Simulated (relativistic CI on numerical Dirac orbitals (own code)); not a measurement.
Energy levels of Md XXVIII

Calculated at this level of theory: Dirac-Coulomb-Breit CI, KLI orbitals optimised for each configuration, a model potential for QED, unscaled Slater integrals (own radial code, finite nucleus).

Configurations in the expansion (outside the closed core [Kr] 4d10 4f14): 5s2 5p6 5d6, 5s2 5p6 5d5 5f, 5s2 5p5 5d7, 5s2 5p4 5d8, 5s2 5p6 5d5 6s, 5s2 5p6 5d5 5g, 5s 5p6 5d7, 5s2 5p6 5d5 6p, 5s2 5p6 5d4 5f 6s, 5s2 5p6 5d4 6s2, 5p6 5d8, 5s2 5p6 5d5 6d, 5s2 5p6 5d5 7s, 5s 5p6 5d6 6s, 5s 5p6 5d5 6s2, 5p6 5d7 6s. Levels of other configurations are missing.

The lowest level is 5s2 5p6 5d6 3F_4, with 41 % of that term; Hund's rules for 5s2 5p6 5d6 give 5D with J = 4, of which the calculation keeps J, while another term leads.

```csv
No.,Configuration,Term,J,E (eV),%,Landé g,Lifetime (s)
1,5s2 5p6 5d6,3F,4,0.0000,41,1.249,
2,5s2 5p6 5d6,3P,2,1.8046,39,1.269,3.72e+02
3,5s2 5p6 5d6,3P,0,6.4352,54,,9.09e-01
4,5s2 5p6 5d6,5D,3,17.1567,62,1.350,1.43e-05
5,5s2 5p6 5d6,5D,4,17.7821,45,1.185,1.56e-05
6,5s2 5p6 5d6,5D,1,18.2943,47,1.280,1.28e-05
7,5s2 5p6 5d6,3G,5,20.2616,61,1.133,6.75e-05
8,5s2 5p6 5d6,3H,6,20.6172,66,1.108,7.66e-02
9,5s2 5p6 5d6,3F,2,21.5785,47,0.990,2.27e-05
10,5s2 5p6 5d6,3D,3,22.0852,32,1.069,3.38e-05
11,5s2 5p6 5d6,3P,0,24.1525,65,,4.46e-04
12,5s2 5p6 5d6,3P,1,25.3778,66,1.218,3.08e-05
13,5s2 5p6 5d6,3D,2,25.6692,31,1.123,1.23e-04
14,5s2 5p6 5d6,1G,4,25.8730,44,1.055,5.18e-04
15,5s2 5p6 5d6,3F,3,26.2220,56,1.064,5.38e-05
16,5s2 5p6 5d6,5D,2,36.0205,63,1.441,6.50e-06
17,5s2 5p6 5d6,5D,0,36.7155,64,,5.86e-06
18,5s2 5p6 5d6,3H,4,38.1116,42,1.103,7.98e-06
19,5s2 5p6 5d6,5D,3,38.6638,31,1.205,8.58e-06
20,5s2 5p6 5d6,3H,5,39.4974,61,1.095,1.42e-05
21,5s2 5p6 5d6,1I,6,40.8243,66,1.053,2.30e-05
22,5s2 5p6 5d6,3F,3,40.8394,43,0.980,1.27e-05
23,5s2 5p6 5d6,3D,1,41.1248,50,0.995,1.02e-05
24,5s2 5p6 5d6,1G,4,42.2891,50,1.051,1.60e-05
25,5s2 5p6 5d6,3F,2,42.2992,35,1.055,1.40e-05
26,5s2 5p6 5d6,3F,2,45.2651,67,0.887,9.03e-06
27,5s2 5p6 5d6,3F,4,46.7661,61,1.158,1.40e-05
28,5s2 5p6 5d6,1D,2,51.0300,78,1.032,1.50e-05
29,5s2 5p6 5d6,1S,0,55.4679,79,,1.06e-05
30,5s2 5p6 5d6,3P,1,56.8109,61,1.498,3.83e-06
```

Energies count from the lowest computed level; lifetimes are radiative, by E1, M1, E2, M2 decay to levels of this space only.

The mean weight of the leading LS term, summed over parents, in these 30 levels is 54 %, and that of the leading jj configuration (from the same eigenvectors) 97 %, so jj coupling describes them better and the LS labels are nominal.

At this charge energies of transitions that change n are usually good to better than 1 %, and those within a shell (Δn = 0) to a few per cent. Terms inside the open d or f shell come out 10 to 20 % too wide with unscaled integrals.

LS names give the leading component of a level, which can be under half, so a name can repeat, a term be missing and a line seem to break the LS rules.

Run time: the run behind this needed 2.8 s of wall time on one thread (processor not recorded).
